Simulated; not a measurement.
Results of a calculation; reference values are marked as such.
The potassium ion K+, configuration [Ar].

Code: a radial shooting solver on a logarithmic mesh with Libxc functionals. Model: non-relativistic Kohn-Sham, LDA (Slater exchange, Perdew-Zunger correlation), spin-polarised, spherical densities, point nucleus.

Energy parts (eV):
total: -16273.232
kinetic: 16245.715
electron-nucleus: -38550.545
Hartree: 6889.569
exchange-correlation: -857.971

Orbitals (lengths in bohr, moments of r in powers of bohr; r(max) is where P^2 peaks):
| orbital | occ. | eigenvalue (eV) | <r^4> | r(max) | <r^2> |
|---|---|---|---|---|---|
| 1s | 2 | -3500.579 | 0.0002066 | 0.05365 | 0.008973 |
| 2s | 2 | -355.5676 | 0.05872 | 0.3211 | 0.1816 |
| 2p | 6 | -286.0395 | 0.04952 | 0.2633 | 0.1536 |
| 3s | 2 | -41.0276 | 5.893 | 1.081 | 1.884 |
| 3p | 6 | -24.9831 | 10.65 | 1.154 | 2.422 |

The highest occupied level is 3p at -24.983 eV. The density falls to 0.001 e/bohr^3 at r = 3.32 bohr. Virial ratio -V/T = 2.00169. Summed over all electrons, <r^2> = 19.60 bohr^2, which gives a Langevin (diamagnetic) susceptibility term of -15.5 x 10^-6 cm^3/mol. The electron density at the nucleus is 4515 e/bohr^3.

The calculation behind this needed 0.16 s of wall time on one thread of Intel Xeon Platinum 8259CL. The host was shared with other jobs, which can slow a run.
